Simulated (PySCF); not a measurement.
Al2(mu-OMe)2(OH)4 (C2H10Al2O6), SMILES C[O][Al]([OH])[OH].C[O][Al]([OH])[OH] (of the two monomers; the molecule is their bridged dimer), neutral, multiplicity 1.

Coordinates come from a B3LYP-D3(BJ)/def2-SVP optimisation. The isomer is the one that the SMILES or the coordinates give; other isomers of the formula were not compared. One conformer was computed; it need not be the lowest.

Level of theory: PySCF with PBE/def2-SVP.

Symmetry labels are those of the subgroup Ci that the program uses (full group Ci).

Computed valence orbital energies around the gap with their symmetry:
```json
[
 {"orbital": "HOMO−7", "symmetry": "Ag", "energy (eV)": "-7.15"},
 {"orbital": "HOMO−6", "symmetry": "Au", "energy (eV)": "-7.12"},
 {"orbital": "HOMO−5", "symmetry": "Ag", "energy (eV)": "-7.11"},
 {"orbital": "HOMO−4", "symmetry": "Au", "energy (eV)": "-6.92"},
 {"orbital": "HOMO−3", "symmetry": "Au", "energy (eV)": "-6.77"},
 {"orbital": "HOMO−2", "symmetry": "Ag", "energy (eV)": "-6.70"},
 {"orbital": "HOMO−1", "symmetry": "Au", "energy (eV)": "-6.38"},
 {"orbital": "HOMO", "symmetry": "Ag", "energy (eV)": "-6.32"},
 {"orbital": "LUMO", "symmetry": "Ag", "energy (eV)": "-0.48"},
 {"orbital": "LUMO+1", "symmetry": "Au", "energy (eV)": "0.59"},
 {"orbital": "LUMO+2", "symmetry": "Au", "energy (eV)": "0.98"},
 {"orbital": "LUMO+3", "symmetry": "Au", "energy (eV)": "1.29"}
]
```
